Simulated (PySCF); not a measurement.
# Md⁹⁷⁺ (mendelevium, charge +97): Hartree-Fock from Schrödinger to Dirac-Coulomb-Breit

Occupied: 1s1/2, 2s1/2. Hartree-Fock calculated with PySCF 2.14 in an uncontracted even-tempered set (15 s from 35 bohr⁻², ratio 2.7; 13 p from 42 bohr⁻², ratio 2.7), Gaussian nucleus throughout. NR is non-relativistic, sf-X2C the spin-free one-electron X2C Hamiltonian, X2C adds the bare one-electron spin-orbit term, X2C-SNSO screens it by Boettger's factors, DC is four-component Dirac-Coulomb, and the Gaunt and Breit terms are added at first order (total energies over the DC spinors, levels after relaxing the spinors in that mean field). QED terms are absent. Levels marked empty are virtual spinors of this ion.

```json
{"Hamiltonian": "NR", "E (hartree)": "-12591.2726"}
{"Hamiltonian": "sf-X2C", "E (hartree)": "-15084.1455"}
{"Hamiltonian": "X2C", "E (hartree)": "-15084.1455"}
{"Hamiltonian": "X2C-SNSO", "E (hartree)": "-15084.1455"}
{"Hamiltonian": "DC", "E (hartree)": "-15096.9752"}
{"Hamiltonian": "DC+Gaunt", "E (hartree)": "-15075.6711"}
{"Hamiltonian": "DC+Breit", "E (hartree)": "-15076.1903"}
```

```tsv
level (eV)	NR	sf-X2C	X2C	X2C-SNSO	DC	DC+Gaunt	DC+Breit
1s1/2	-135977.6	-161133.6	-161133.6	-161133.6	-161433.6	-160927.0	-160933.8
2s1/2	-33198.8	-41080.7	-41080.7	-41080.7	-41125.7	-41058.4	-41065.3
2p1/2 (empty)	-32621.9	-35214.4	-40333.6	-40188.9	-40254.9	-40135.4	-40148.3
2p3/2 (empty)	-32621.9	-35214.4	-33595.5	-33624.0	-33632.6	-33578.6	-33592.1
3s1/2 (empty)	-14417.1	-17080.0	-17080.0	-17080.0	-17092.3	-17073.9	-17076.8
```

**Question.** How large are the two-electron picture-change error of X2C and the Breit correction in the total energy?

**Answer.** X2C-1e lies 12.8297 hartree above Dirac-Coulomb; Gaunt adds 21.3041 and the full Breit term 20.7849 hartree.

```json
{"interval (eV)": "2p3/2 − 2p1/2", "X2C": "6738", "X2C-SNSO": "6565", "DC": "6622", "DC+Gaunt": "6557", "DC+Breit": "6556"}
```

Weight of the small component: 1s1/2 0.160, 2s1/2 0.0405, 2p1/2 0.0403, 2p3/2 0.0335, 3s1/2 0.0169.

Koopmans' value for the highest occupied level at DC+Breit: 41065.3 eV, against an ionisation energy of 41000 ± 400 eV (theoretical estimate listed by NIST; NIST Atomic Spectra Database, ionization energies); the former lacks relaxation, correlation, QED and recoil.

The whole ladder took 42 s of wall time on 1 thread of Intel(R) Xeon(R) Platinum 8488C (shared host), launched as `OMP_NUM_THREADS=1 python relrun2.py TASK.json OUT` (a driver that calls PySCF for each Hamiltonian).
